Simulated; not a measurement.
The astatine ion At11+, configuration [Xe] 4f14 5d6.

All-electron calculation, Dirac Kohn-Sham, PBE, spin-unpolarised, spherical densities, point nucleus; open shells are shared between the two j in proportion to 2j + 1. Program: a radial shooting solver on a logarithmic mesh with Libxc functionals.

Energy parts (hartree):
total: -22892.3868
kinetic: 27045.8049
electron-nucleus: -57766.7184
Hartree: 8237.5888
exchange-correlation: -409.0621

Orbitals (lengths in bohr, moments of r in powers of bohr; <r^-3> diverges for s and p1/2):
| orbital | occ. | eigenvalue (hartree) | <r^-3> | <r^2> | <r> |
|---|---|---|---|---|---|
| 1s1/2 | 2 | -3525.938 | - | 0.0003248 | 0.01528 |
| 2s1/2 | 2 | -644.1940 | - | 0.004850 | 0.06355 |
| 2p1/2 | 2 | -619.6374 | - | 0.003394 | 0.05196 |
| 2p3/2 | 4 | -524.0547 | 26570 | 0.004571 | 0.06126 |
| 3s1/2 | 2 | -162.2552 | - | 0.03138 | 0.1652 |
| 3p1/2 | 2 | -151.1649 | - | 0.02842 | 0.1559 |
| 3p3/2 | 4 | -129.6094 | 6372 | 0.03469 | 0.1728 |
| 3d3/2 | 4 | -111.6203 | 1124 | 0.02631 | 0.1497 |
| 3d5/2 | 6 | -107.0882 | 902.0 | 0.02800 | 0.1548 |
| 4s1/2 | 2 | -43.32292 | - | 0.1487 | 0.3627 |
| 4p1/2 | 2 | -38.45925 | - | 0.1500 | 0.3629 |
| 4p3/2 | 4 | -33.06592 | 1605 | 0.1798 | 0.3978 |
| 4d3/2 | 4 | -25.19948 | 260.0 | 0.1839 | 0.3992 |
| 4d5/2 | 6 | -24.19215 | 203.7 | 0.1938 | 0.4101 |
| 4f5/2 | 6 | -13.93597 | 46.96 | 0.2012 | 0.4122 |
| 4f7/2 | 8 | -13.69478 | 44.37 | 0.2066 | 0.4179 |
| 5s1/2 | 2 | -13.27975 | - | 0.6690 | 0.7742 |
| 5p1/2 | 2 | -11.49857 | - | 0.7379 | 0.8116 |
| 5p3/2 | 4 | -10.31261 | 354.8 | 0.8736 | 0.8837 |
| 5d3/2 | 2.4 | -7.66109 | 47.78 | 1.114 | 0.9942 |
| 5d5/2 | 3.6 | -7.47763 | 37.50 | 1.165 | 1.017 |

The highest occupied level is 5d5/2 at -203.48 eV. For comparison, the ionisation energy in NIST's Atomic Spectra Database is 212 eV (theoretical). In exact Kohn-Sham theory the highest level is minus the ionisation energy, but local and semilocal functionals leave it too shallow, through self-interaction and a potential that decays too fast; potentials with the right tail come closer.

Beside tabulated values, note that spin-unpolarised runs miss the spin-polarisation part of the exchange energy of open shells.

Timing: the run behind this needed 0.23 s on one thread (processor not recorded).
